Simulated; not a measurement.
`CO[SiH](F)[GeH3]` + H₂ → `CO[SiH2][GeH3]` + H–F at 700 K and 1 bar (hydrogenolysis of the Si–F bond).

Calculated with an electronic-structure code (gas phase, PBE0-D4/def2-TZVP geometries, no zero-point term in ΔE). CCSD(T)/CBS adds triple-zeta CCSD(T) − MP2 to the extrapolated MP2 energy (def2 sets, frozen cores). This one scheme is used for every species. For Ge outer-core shells are correlated without core-valence functions, which leaves a few kJ/mol of doubt a bond. Scalar relativity is left out up to krypton. One conformer a species, not always the lowest.

| species | CCSD(T)/CBS energy (Eh) | H − E (kJ/mol) | S (J/(mol·K)) |
| --- | --- | --- | --- |
| `CO[SiH](F)[GeH3]` | -2582.51664 | 296.8 | 532.9 |
| H₂ | -1.17544 | 46.8 | 155.3 |
| `CO[SiH2][GeH3]` | -2483.24690 | 304.2 | 506.7 |
| H–F | -100.39570 | 45.2 | 198.5 |

H − E and S are ideal-gas, rigid-rotor, harmonic terms from PBE0-D4/def2-TZVP, for one conformer and one mirror image of each species. For small species the MP2-based limit differs from directly extrapolated CCSD(T) by up to some mEh (0.8 for H₂); such offsets cancel only in part. 1 Eh = 2625.50 kJ/mol, R = 8.31446 J/(mol·K).

By hand: ΔE, ΔH, ΔS and ΔG.

ΔE = (-2483.24690) + (-100.39570) − (-2582.51664) − (-1.17544) = 0.04948 Eh = 129.9 kJ/mol. Δ(H − E) = 304.2 + 45.2 − 296.8 − 46.8 = 5.8, so ΔH = 135.7 kJ/mol. ΔS = 506.7 + 198.5 − 532.9 − 155.3 = 17.0 J/(mol·K). ΔG = 135.7 − 700 × (17.0)/1000 = 123.8 kJ/mol.

By hand: the equilibrium constant, and the temperature at which ΔG would vanish if ΔH and ΔS stayed fixed.

log₁₀ K = −ΔG/(RT ln 10) = -9.2. ΔG = 0 at ΔH/ΔS = 7982 K, far beyond where these terms or the molecules hold.

ΔH outweighs TΔS. A doubt of 5 kJ/mol in ΔE shifts log₁₀ K by 0.4 here. Other conformers and mirror images would add mixing entropy, several J/(mol·K) or more a flexible species. Modes under 60 cm⁻¹, often nearly free rotors, make the harmonic entropy too high. These are equilibria of isolated gas molecules and say nothing of rates. Largest T1 diagnostic: 0.012 (customary marks: 0.02 for closed shells, 0.045 for open ones).

Wall-clock times of runs on species here (2 to 12 atoms): PBE0-D4/def2-TZVP relaxation (4 runs), 0.15 to 54 s each; PBE0-D4/def2-TZVP vibrational analysis (4 runs), 0.15 s to 4.3 min each. They ran on 2 to 4 threads of Arm Neoverse V1 (where recorded). Some hosts were shared, and the program was a development build.
